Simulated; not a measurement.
Isolated molecules relaxed with PBE0-D4/def2-TZVP; ΔE leaves out vibrations. CCSD(T)/CBS is the MP2 limit (def2-TZVPP, def2-QZVPP) plus CCSD(T) − MP2 in def2-TZVPP, frozen cores. DFT in def2-TZVPP. Scalar relativity is left out up to krypton. One conformer a species, not always the lowest.

Reaction (redistribution): `[OH][Zn][O][SiH3]` + `C[SiH2]C=O` → `O=C[SiH2][Zn][OH]` + `CO[SiH3]`

CCSD(T)/CBS gives +28.6 kcal/mol.

Task: Another level gave +22.0 kcal/mol. Which?
A. PBE0-D4/def2-TZVPP
B. CCSD(T)/def2-TZVPP
C. PBE/def2-TZVPP
D. ωB97X-V/def2-TZVPP

Result: C. PBE 22.0, ωB97X-V 26.2, PBE0-D4 23.8, CCSD(T)/def2-TZVPP 28.4 kcal/mol.

Largest T1 diagnostic among the species: 0.017.

From PBE to PBE0 (25 % exact exchange), in def2-TZVPP and without D4, ΔE moves by +1.8 kcal/mol.

Wall-clock times of runs on species here: PBE0-D4/def2-TZVP vibrational analysis (3 runs), 68 s to 2.4 min each. They ran on 2 to 4 threads of Arm Neoverse V2 (where recorded). Some shared hosts; development build.
